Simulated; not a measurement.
Consider the formal exchange of groups at the Si–Ge bond: `F[Si]1([GeH3])CO1` + `COC(C)(F)F` → `CO[Si]1(F)CO1` + `C[C](F)(F)[GeH3]`.

Gas-phase electronic energies from the program, PBE0-D4/def2-TZVP geometries. CCSD(T)/CBS adds triple-zeta CCSD(T) − MP2 to the extrapolated MP2 energy (def2 sets, frozen cores). DFT in def2-TZVPP. For Ge outer-core shells are correlated without core-valence functions, which leaves a few kJ/mol of doubt a bond. Scalar relativity is left out up to krypton. One conformer a species, not always the lowest.

`F[Si]1([GeH3])CO1`:

Cartesian coordinates in Å:
```
F 1.978 0.662 -0.791
Si 0.665 0.271 0.021
Ge -0.727 -1.099 -1.311
C 0.218 1.214 1.487
O 0.876 -0.121 1.605
H -2.033 -1.338 -0.546
H -0.027 -2.437 -1.584
H -1.026 -0.398 -2.643
H 0.857 2.018 1.846
H -0.781 1.228 1.916
```

`COC(C)(F)F`:

```xyz
12

C    -0.849   -1.334   -0.437
O    -0.073   -0.367   -1.118
C     0.776    0.372   -0.353
C     0.151    1.191    0.745
F     1.731   -0.445    0.192
F     1.420    1.178   -1.218
H    -1.337   -1.926   -1.209
H    -1.616   -0.867    0.189
H    -0.222   -1.989    0.173
H     0.924    1.799    1.214
H    -0.614    1.841    0.321
H    -0.294    0.546    1.501
```

`CO[Si]1(F)CO1`:

```xyz
11

C     0.805   -1.903   -0.384
O     0.307   -0.829    0.390
Si   -0.486    0.484   -0.077
F    -0.890    0.309   -1.600
C    -0.403    2.091    0.686
O    -1.579    1.140    0.922
H     0.439   -1.867   -1.413
H     1.897   -1.868   -0.390
H     0.484   -2.839    0.076
H     0.145    2.279    1.606
H    -0.720    3.003    0.185
```

`C[C](F)(F)[GeH3]`:

Cartesian coordinates in Å:
```
C 0.608 0.131 -1.324
C -0.222 0.611 -0.170
F -1.485 0.899 -0.619
F 0.293 1.797 0.287
Ge -0.381 -0.643 1.385
H 1.632 -0.059 -0.998
H 0.618 0.899 -2.102
H 0.188 -0.788 -1.734
H 1.026 -0.922 1.931
H -1.256 0.023 2.451
H -1.021 -1.949 0.893
```

```json
{"level": "r2SCAN-D4", "ΔE (eV)": "-0.59"}
{"level": "r2SCAN", "ΔE (eV)": "-0.59"}
{"level": "CCSD/def2-TZVPP", "ΔE (eV)": "-0.70"}
{"level": "CCSD(T)/def2-TZVPP", "ΔE (eV)": "-0.67"}
```

(1) What does CCSD(T)/CBS give? (An estimate is asked.)

Largest T1 diagnostic among the species: 0.013.

Results:

(1) The calculation gave: -0.71 eV. The listed levels differ from it by 0.12, 0.12, 0.01, 0.04 eV.

CCSD(T)/CBS has its own doubt, a few kJ/mol and more with outer-core shells, so smaller differences from it don't rank the levels.

Wall times of runs on species here (10 to 12 atoms): PBE0-D4/def2-TZVPP single point (4 runs), 2.7 to 3.7 s each; r2SCAN-D4/def2-TZVPP single point (4 runs), 4.4 to 6 s each; PBE0-D4/def2-TZVP relaxation (4 runs), 23 s to 1.9 min each; CCSD(T)/def2-TZVPP single point (4 runs), 4 to 5.6 min each. They ran on 4 threads of Arm Neoverse V1 or Arm Neoverse V2. The hosts were shared, so the times are rough. The program was a development build.
